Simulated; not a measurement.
Consider the atomization: `C[SiH2]N[SiH2]F` → C• + F• + 8 H• + N• + 2 Si•.

Program: an electronic-structure code. Geometries: PBE0-D4/def2-TZVP. ΔE: electronic, gas phase. CBS: MP2 limit from def2 TZ/QZ plus the TZ coupled-cluster correction, frozen cores. This one scheme is used for every species, atoms too. For atomizations the MP2-based limit and the directly extrapolated one differ by several kJ/mol either way, and by 10 to 25 for some Ge, Se and Sn compounds, so smaller differences from it don't rank the levels. DFT in def2-TZVPP. Open shells (•) are unrestricted, without spin–orbit coupling. Spin–orbit coupling would lower the free atoms: a little for C, F, Si. Each species was taken in one conformer, which may not be the lowest.

Question: What is ΔE at CCSD(T)/CBS? (Best estimate.)

Answer: Computed: +4659.6 kJ/mol.

Question: What do these levels give: r2SCAN0-D4, BHLYP-D4, PBE, BLYP, r2SCAN, r2SCAN0, BHLYP, CAM-B3LYP, LC-ωPBE, HF/def2-TZVPP, MP2/def2-TZVPP, MP2/CBS(def2)? (Estimate.)

Answer: Computed: r2SCAN0-D4 4584.2, BHLYP-D4 4558.9, PBE 4623.4, BLYP 4559.7, r2SCAN 4627.5, r2SCAN0 4576.1, BHLYP 4525.2, CAM-B3LYP 4653.0, LC-ωPBE 4610.6, HF/def2-TZVPP 3477.5, MP2/def2-TZVPP 4572.0, MP2/CBS(def2) 4700.0 kJ/mol.

Largest T1 diagnostic among the species: 0.012.

Leaving LDA and LC-ωPBE aside and taking each functional with its dispersion term where it has one, the values, not all of them listed here, spread over 118.1 kJ/mol, from revPBE-D4 to CAM-B3LYP-D4. LDA lies +568.3 kJ/mol from PBE without D4, its usual overbinding. In def2-TZVPP, CCSD(T) changes the Hartree–Fock value by +1054.1 kJ/mol (the triples alone add +50.0 kJ/mol) and MP2 changes it by +1094.5 kJ/mol; breaking electron pairs costs correlation energy, which Hartree–Fock lacks. The D4 term adds +43.5 kJ/mol with B3LYP and +23.0 kJ/mol with PBE0; it sums over pairs of atoms, weighted by their polarisabilities, and B3LYP, whose exchange is more repulsive, gets the larger term.

B3LYP here is the variant with VWN-RPA as its local correlation; programs differ in this.

Wall times of runs on species here (13 atoms): revPBE-D4/def2-TZVPP single point, 1.4 s; LC-wPBE/def2-TZVPP single point, 1.8 s; BHLYP-D4/def2-TZVPP single point, 2.1 s; r2SCAN0-D4/def2-TZVPP single point, 3 s; PBE0-D4/def2-TZVP relaxation, 24 s; PBE0-D4/def2-TZVP vibrational analysis, 1.8 min. They ran on 4 threads of Intel Xeon Platinum 8581C. The hosts were shared with other jobs. The program was a development build.
